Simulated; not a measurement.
A geometry optimisation was started from the structure below. [H3O2]+ (intended: SMILES O[OH2+]), bond O2-H5 stretched by 0.5 A.

```xyz
5

O      0.8063    -0.2566     0.3703
O     -0.3569     0.2669    -0.2480
H      1.5546    -0.1673    -0.2590
H     -0.6545     1.0158     0.3488
H     -1.3496    -0.8587    -0.2122
```
Charge +1, spin multiplicity 1.

Question: Describe the outcome of relaxing it with frozen-core CCSD(T)/def2-TZVP, restricted.

Answer: After 9 energy evaluations the energy has fallen by 213.6 kJ/mol and the intended bonds are there. Against the start: Newly counted as bonds: O2–H5 (1.50 → 0.99 Å). The end point (Cs): minimum.

Final geometry:
Distances (Å): O1–O2 1.460, O1–H3 0.983, O2–H4 0.989, O2–H5 0.989; angles (°): O2–O1–H3 99.7, O1–O2–H4 104.5, O1–O2–H5 104.5, H4–O2–H5 109.8.

Bonds are judged by distance (1.2 times the sum of covalent radii, 1.32 for bridging hydrogen, 1.5 where pieces are held stiffly; atoms across a flat four-ring of two O, N, S or halogen bridges, and doubly bridged s-block atoms, are not joined).
